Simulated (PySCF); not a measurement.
PySCF input for Ga(H)(Cl)2(SH2) (Cl2GaH3S), SMILES S.[Cl][GaH][Cl] (of its parts, which are bonded in the computed structure), neutral, multiplicity 1, IEF-PCM-PBE0/def2-SVP. Coordinates come from a r2SCAN-D4/def2-SVP optimisation. The structure was generated by enumeration; whether it is a known compound was not checked.

```python
import numpy as np
from pyscf import gto, scf, dft
from pyscf.solvent import pcm

mol = gto.M(
    atom='''
    Ga    0.59769063   -0.32711805   -0.00000000
    H     2.14318017   -0.29137064   -0.00000000
    Cl   -0.49969938   -0.83711361    1.80975322
    Cl   -0.49969939   -0.83711366   -1.80975319
    S    -0.10507782    2.18999805   -0.00000003
    H    -1.00028278    1.92696259    0.98197219
    H    -1.00028278    1.92696255   -0.98197223
    ''',
    basis='def2-SVP',
    charge=0,
    spin=0,
    max_memory=1600,
    verbose=3,
)
mf = dft.RKS(mol, xc='pbe0').density_fit(auxbasis='def2-universal-jkfit')
mf.grids.level = 3
mf.conv_tol = 1e-9
mf.max_cycle = 100
mf.kernel()
res = {}
for name, eps in {'water': 78.355, 'cyclohexanone': 15.619, 'n-hexane': 1.8819}.items():
    s = mf.PCM()
    s.with_solvent.method, s.with_solvent.eps, s.with_solvent.lebedev_order = 'IEF-PCM', eps, 29
    s.kernel(mf.make_rdm1())
    res[name] = (s.e_tot, eps, s.dip_moment(), s.mo_energy, s.converged)
    print(f'{name}: electrostatic solvation free energy {(s.e_tot - mf.e_tot) * 627.509474:.3f} kcal/mol')
```

Program output:

```
converged SCF energy = -3244.01388154969

WARN: PCM is an experimental feature. It is still in testing.
Features and APIs may be changed in the future.

converged SCF energy = -3244.02684342755
Dipole moment(X, Y, Z, Debye): -0.24570,  4.62719, -0.00000
water: electrostatic solvation free energy -8.134 kcal/mol

WARN: PCM is an experimental feature. It is still in testing.
Features and APIs may be changed in the future.

converged SCF energy = -3244.02583876756
Dipole moment(X, Y, Z, Debye): -0.23804,  4.55579, -0.00000
cyclohexanone: electrostatic solvation free energy -7.503 kcal/mol

WARN: PCM is an experimental feature. It is still in testing.
Features and APIs may be changed in the future.

converged SCF energy = -3244.01873466781
Dipole moment(X, Y, Z, Debye): -0.20875,  4.06056, -0.00000
n-hexane: electrostatic solvation free energy -3.045 kcal/mol
```

The calculation finished and met its thresholds.
